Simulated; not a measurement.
Coupled-cluster diagnostics for C₄H₁₄Si₄, a cluster cut from wurtzite SiC (hydrogen-capped).

Geometry of the singlet (PBE-D4/def2-SVP):

```xyz
22

Si   -1.3357    0.5372    1.4290
C     0.4612    0.1742    1.9616
Si   -1.0180   -1.5071   -0.8987
C    -1.4694    0.2870   -0.4528
C     0.7791   -1.8348   -0.3442
Si    1.5395   -0.3009    0.4743
Si   -0.2948    1.4883   -1.3467
C     1.4904    1.1259   -0.7758
H    -2.2928   -0.3893    2.1370
H    -1.7128    1.9544    1.7832
H     0.4742   -0.6490    2.7073
H     0.8924    1.0656    2.4647
H    -1.9634   -2.4583   -0.2077
H    -1.1560   -1.7136   -2.3867
H    -2.5143    0.4911   -0.7746
H     0.8042   -2.6870    0.3676
H     1.3951   -2.1330   -1.2191
H     2.9579   -0.5778    0.9112
H    -0.6740    2.9113   -1.0195
H    -0.4171    1.3060   -2.8393
H     1.9316    2.0364   -0.3175
H     2.1227    0.8735   -1.6534
```

Correlated methods freeze 24 core orbitals.

Task: Estimate the CCSD(T) correlation energy, the shares of MP2 and (T), T1 and the reference's ⟨S²⟩ for: charge 0, singlet, own geometry in def2-SVP; and the rough time on 4 threads of Arm Neoverse V2 on a shared host.

Result: 
| state | basis | correlation (eV) | MP2 share (%) | (T) share (%) | T1 | ⟨S²⟩ (pure) | wall time |
| --- | --- | --- | --- | --- | --- | --- | --- |
| charge 0, singlet, own geometry | def2-SVP | -29.815 | 87.1 | 3.3 | 0.011 | 0.00 (0.00) | 94 s |
Customary marks for T1 are 0.02 (closed shells), 0.045 (open shells) and about 0.05 (3d metals). T1 stays under 0.02 throughout.
